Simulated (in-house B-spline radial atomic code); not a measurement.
Ionisation energies along the 36-electron series, configuration [Ar] 3d10 4s2 4p6, as differences of self-consistent energies. NIST's values go from ground level to ground level; the uncertainty of those that are theory runs from under 0.1 % in few-electron ions to several per cent in heavy many-electron ones. Computed with an all-electron radial atomic-structure program (B-spline basis): non-relativistic Hartree-Fock, average of the configuration, point nuclei.

This level leaves out relativity, spin-orbit splitting included, which matters for heavy ions.

| ion | configuration after | ionisation energy (eV) | IE/(q+1)² (eV) | -ε less Coulomb ΔSCF (eV) | tabulated value (eV) | tabulated kind | computed minus tabulated (eV) |
| --- | --- | --- | --- | --- | --- | --- | --- |
| Pt42+ | [Ar] 3d10 4s2 4p5 | 2145.4 | 1.1603 | 0.63472 | 2171 | tabulated theory | -25.6 |
| Au43+ | [Ar] 3d10 4s2 4p5 | 2233.3 | 1.1536 | 0.63514 | 2261 | tabulated theory | -27.7 |
| Hg44+ | [Ar] 3d10 4s2 4p5 | ? | ? | ? | ? | tabulated theory | ? |
| Tl45+ | [Ar] 3d10 4s2 4p5 | 2414.3 | 1.141 | 0.63599 | 2447 | tabulated theory | -32.7 |
| Pb46+ | [Ar] 3d10 4s2 4p5 | 2507.4 | 1.1351 | 0.63642 | 2543 | tabulated theory | -35.6 |
| Bi47+ | [Ar] 3d10 4s2 4p5 | ? | ? | ? | ? | tabulated theory | ? |
| Po48+ | [Ar] 3d10 4s2 4p5 | 2698.6 | 1.124 | 0.63727 | 2740 | tabulated theory | -41.4 |

Q: Fill in the row of Hg44+.

A: ionisation energy (eV): 2323.0; IE/(q+1)² (eV): 1.1471; -ε less Coulomb ΔSCF (eV): 0.63556; tabulated value (eV): 2354; computed minus tabulated (eV): -31.0.

Q: Fill in the row of Bi47+.

A: ionisation energy (eV): 2602.1; IE/(q+1)² (eV): 1.1294; -ε less Coulomb ΔSCF (eV): 0.63684; tabulated value (eV): 2641; computed minus tabulated (eV): -38.9.

Cost: 14 timed runs behind this took 0.04 to 0.07 s of wall time each (median 0.05 s), on one thread (processor not recorded).
